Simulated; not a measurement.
The gradient vanishes at this geometry of TaF5 (point group C4v).

```xyz
6

Ta     0.0000     0.0000     0.0325
F      0.0000     0.0000     1.8785
F      1.8061     0.0000    -0.4777
F      0.0000     1.8061    -0.4777
F     -1.8061     0.0000    -0.4777
F      0.0000    -1.8061    -0.4777
```
Charge 0, spin multiplicity 1.

### Question
Is this stationary point a minimum or a saddle point for B3LYP (VWN5)/def2-TZVP with def2 ECPs, restricted? Give the evidence from the Hessian.

### Answer
First-order saddle, 73i cm⁻¹. Vibrational wavenumbers (cm⁻¹): 73i, 200, 200, 211, 237, 237, 324, 626, 670, 670, 709, 727. The lowest imaginary mode moves mainly F4, F3, F6, F5. Stepping along it and relaxing lowers the energy by 2.08 kcal/mol: the bonds are kept, in a shape that is trigonal bipyramidal (that point against this one: sorted bond angles differing by up to 32°), and the point group is then D3h (minimum). Spin–orbit coupling is left out, which matters for heavy atoms.
